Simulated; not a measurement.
Reactions of `Cl[SiH]1C[Se]1`.

Gas-phase electronic energies from the program, PBE0-D4/def2-TZVP geometries. CCSD(T)/CBS adds triple-zeta CCSD(T) − MP2 to the extrapolated MP2 energy (def2 sets, frozen cores). This one scheme is used for every species, atoms too. DFT in def2-TZVPP. B3LYP here is the variant with VWN-RPA as its local correlation; programs differ in this. No spin–orbit coupling; open shells (•) take unrestricted orbitals. Spin–orbit coupling would lower the free atoms: a little for C, Cl, Si; clearly for Se. def2 core potentials past Kr. Bonds to Ge, In, Se are less sure, by a few kJ/mol each and by 10 to 20 or more in all where they break to atoms, as the def2 sets lack core-valence functions. Scalar relativity is left out up to krypton. One conformer a species, not always the lowest.

```csv
reaction,HF/CBS(def2) (kJ/mol),B3LYP-D4 (kJ/mol),B2PLYP (kJ/mol)
`Cl[SiH]1C[Se]1` + H–F → `F[SiH]1C[Se]1` + HCl,-51,-38,-41
`Cl[SiH]1C[Se]1` + CH₄ → `C[SiH]1C[Se]1` + HCl,100,98,98
`Cl[SiH]1C[Se]1` + H₂ → `C1[SiH2][Se]1` + HCl,60,77,73
`Cl[SiH]1C[Se]1` + H₂O → `O[SiH]1C[Se]1` + HCl,-7,1,0
`Cl[SiH]1C[Se]1` + `[CH3][GeH2][F]` → `C[SiH]1C[Se]1` + `[F][GeH2][Cl]`,0,7,7
`Cl[SiH]1C[Se]1` + `C[CH2][InH][NH2]` → `C1[SiH2][Se]1` + `C[CH2][In]([NH2])[Cl]`,-53,-38,-41
`Cl[SiH]1C[Se]1` + SiH₄ → `[SiH3][SiH]1C[Se]1` + HCl,104,87,92
`Cl[SiH]1C[Se]1` → C• + Cl• + 3 H• + Se• + Si•,1670,2316,2296
`Cl[SiH]1C[Se]1` + `C[Si]F` → `F[SiH]1C[Se]1` + `C[Si]Cl`,-7,-5,-5
```

Question: Give the CCSD(T)/CBS values in the same order. (Best estimate.)

Answer: the program gave: -33, 94, 76, 6, 11, -41, 86, 2346, -4 kJ/mol.

Largest T1 diagnostic: 0.014, for `C[CH2][InH][NH2]`.

Wall-clock times of runs on species here (2 to 12 atoms): PBE0-D4/def2-TZVPP single point (18 runs), 0.05 to 23 s each on 2 to 4 threads, plus one NVIDIA H100 GPU for one of the runs; PBE0-D4/def2-TZVP vibrational analysis (15 runs), 0.15 s to 3 min each on 2 to 4 threads. They ran on various AMD EPYC, Arm Neoverse and Intel Xeon processors (where recorded). Some hosts and some GPUs were shared, so the times are rough. The program was a development build.
